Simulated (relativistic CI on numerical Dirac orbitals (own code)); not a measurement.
Calculated at this level of theory: Dirac-Coulomb-Breit CI, orbitals from a KLI potential per configuration, model QED (radiative potential, 1s self-energy scaled to tabulated hydrogen-like ionisation energies), unscaled Slater integrals (own radial code, finite nucleus).

The strongest absorption lines from the ground level of an ion, among the configurations computed and to levels below about 34100 eV (vacuum wavelength in nm, gf): 0.04575 (1.1), 0.04577 (1.2), 0.04577 (0.55), 0.04753 (0.57), 0.04893 (0.55), 0.06245 (1.4), 0.06266 (2), 0.06267 (2.7).

Q: Which ion is it?
A. Db XCIX
B. Nh CV
C. Db XCVII
D. Db XCV

A: C. Db XCVII has 9 electrons and the ground level 2s2.2p5 2P°_3/2; the strongest line goes to 2s2.2p4.3d 2D_5/2. The pattern of lines fixes the number of electrons, and along that sequence the line energies rise steadily with the charge (about as its square where n changes within one kind of shell, about linearly where n is kept but much faster in heavy ions where fine structure, which grows about as Z⁴, sets the gap, and irregularly where shells cross), which fixes Z. Configurations outside the model, such as inner-shell arrays, can give stronger lines. At this charge energies of transitions that change n are usually good to better than 1 %, and those within a shell (Δn = 0) to a few per cent.

LS names give the leading component of a level, which can be under half, so a name can repeat, a term be missing and a line seem to break the LS rules.

The calculation behind this took 0.71 s of wall time on one thread (processor not recorded).
